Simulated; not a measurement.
Rf III, 102 electrons, occupied as [Rn] 5f14 7s2. All-electron calculation, scalar-relativistic Kohn-Sham, exchange-only LDA, spin-polarised, spherical densities, finite nucleus; Fermi nuclear charge, rms radius 5.95 fm (estimated from 0.836 A^(1/3) + 0.57 fm). Program: a radial shooting solver on a logarithmic mesh with Libxc functionals.

Unscreened Slater integrals over Kohn-Sham orbitals (cm^-1). They are taken over the spin-up orbitals. Empty in this configuration: 6d.

F0(7s,7s): 69544
F0(7s,5f): 87967
G3(7s,5f): 4610.0
F0(7s,6p): 84017
G1(7s,6p): 9982.9
F0(7s,6s): 86417
G0(7s,6s): 3682.6
F0(7s,6d): 76178
G2(7s,6d): 30111
F0(5f,5f): 212710
F2(5f,5f): 105960
F4(5f,5f): 69503
F6(5f,5f): 51181
F0(5f,6p): 158230
F2(5f,6p): 66285
G2(5f,6p): 38962
G4(5f,6p): 29376
F0(5f,6s): 187020
G3(5f,6s): 54803
F0(5f,6d): 110780
F2(5f,6d): 32091
F4(5f,6d): 16042
G1(5f,6d): 14606
G3(5f,6d): 11579
G5(5f,6d): 8897.0
F0(6p,6p): 136800
F2(6p,6p): 74811
F0(6p,6s): 150950
G1(6p,6s): 90411
F0(6p,6d): 103840
F2(6p,6d): 48359
G1(6p,6d): 52280
G3(6p,6d): 32656
F0(6s,6s): 173140
F0(6s,6d): 108600
G2(6s,6d): 23277
F0(6d,6d): 88116
F2(6d,6d): 46535
F4(6d,6d): 30814

Time and hardware: the calculation behind this took 0.46 s on one thread (processor not recorded).
